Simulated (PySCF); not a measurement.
The aim was a calculation of H$_{5}$Si$_{2}$ (SMILES [SiH2][SiH3]), doublet, at the geometry of the source list with SVWN5/def2-SV(P) (PySCF).

PySCF was given this input:
```python
from pyscf import gto, scf, dft

mol = gto.M(
    atom='''
Si
Si 1 2.272195
H  1 1.469417 2 119.944915
H  1 1.463813 3 105.448872 2 141.144490
H  2 1.470467 1 109.831289 4 89.380077
H  2 1.466604 5 107.433701 1 -119.302199
H  2 1.469395 6 106.093838 5 112.728598
''',
    basis='def2-sv(p)',
    spin=1,
    verbose=4,
    charge=1,
)

mf = dft.UKS(mol)
mf.xc = 'lda,vwn'
mf.kernel()
```

Output, abridged:

```
Traceback (most recent call last):
  File "input.py", line 3, in <module>
  File "site-packages/pyscf/gto/mole.py", line 119, in M
  File "site-packages/pyscf/gto/mole.py", line 2604, in build
  File "site-packages/pyscf/gto/mole.py", line 2392, in nelec
RuntimeError: Electron number 32 and spin 1 are not consistent
Note mol.spin = 2S = Nalpha - Nbeta, not 2S+1
```

Task: Find the mistake and give the fix.

Result: The charge was typed as 1. The program stops before any SCF cycle: `RuntimeError: Electron number 32 and spin 1 are not consistent`. Mend: charge=0.
```diff
     spin=1,
-    charge=1,
 )
```
The mended run converges to -579.35509 Eh.
